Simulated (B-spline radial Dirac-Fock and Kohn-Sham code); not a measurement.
# Magnetic form factor of the 5f shell of Fm

System: atomic fermium, [Rn] 5f12 7s1 7p1 (not the ground configuration).

Method: relativistic Hartree-Fock (Dirac-Fock) wave functions, averaged over the configuration. Computed with a radial B-spline solver. ⟨j_K⟩ is the integral of the 5f radial density with the spherical Bessel function j_K(4πsr), s = sin θ/λ.

```csv
s (Å⁻¹),⟨j0⟩,⟨j2⟩,⟨j4⟩,⟨j6⟩
0,1.0000,0.0000,0.0000,0.0000
0.05,0.9731,0.0107,0.0001,0.0000
0.1,0.8980,0.0396,0.0009,0.0000
0.15,0.7886,0.0790,0.0039,0.0002
0.2,0.6618,0.1205,0.0100,0.0007
0.25,0.5322,0.1572,0.0193,0.0021
0.3,0.4105,0.1851,0.0313,0.0044
0.35,0.3030,0.2026,0.0446,0.0078
0.4,0.2126,0.2101,0.0582,0.0123
0.45,0.1398,0.2086,0.0711,0.0176
0.5,0.0836,0.2001,0.0824,0.0236
0.6,0.0132,0.1687,0.0986,0.0360
0.7,-0.0163,0.1290,0.1053,0.0475
0.8,-0.0212,0.0900,0.1034,0.0567
0.9,-0.0139,0.0569,0.0951,0.0627
1,-0.0024,0.0315,0.0827,0.0653
1.1,0.0089,0.0139,0.0684,0.0648
1.2,0.0176,0.0031,0.0540,0.0619
1.4,0.0258,-0.0043,0.0290,0.0509
1.6,0.0242,-0.0014,0.0119,0.0372
```

Radial moments of the shell: ⟨r²⟩ = 1.487, ⟨r⁴⟩ = 4.986, ⟨r⁶⟩ = 36.49 in powers of bohr.
